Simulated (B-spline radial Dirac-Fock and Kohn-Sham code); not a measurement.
# At⁷⁶⁺: scattering cross sections and density moments

System: At⁷⁶⁺ in the configuration [He] 2s2 2p5.

Calculated with an atomic code on a B-spline grid, using relativistic Hartree-Fock (Dirac-Fock) wave functions, averaged over the configuration.

* Sum of ⟨r⟩: 0.4390 bohr
* Sum of ⟨r²⟩: 0.02975 bohr²
* Sum of ⟨1/r⟩: 384.93 per bohr
* Langevin diamagnetic susceptibility: -0.0236 × 10⁻⁶ cm³/mol
* Lamb shielding (α²/3)Σ⟨1/r⟩: 6833 ppm

Coherent scattering is the Thomson cross section weighted by f₀², without anomalous dispersion; incoherent scattering is Klein-Nishina weighted by S. The Lamb formula is the non-relativistic shielding expression. Electron correlation is left out. A dash stands where the photon energy is too low for the impulse approximation behind that column.

```csv
hν (keV),coherent (b),incoherent (b),incoherent per electron (b)
2,53.85,–,–
5,53.67,–,–
10,53.04,–,–
20,50.64,–,–
30,47.04,–,–
50,38.07,–,–
100,19.76,–,–
200,7.431,2.413,0.268
```
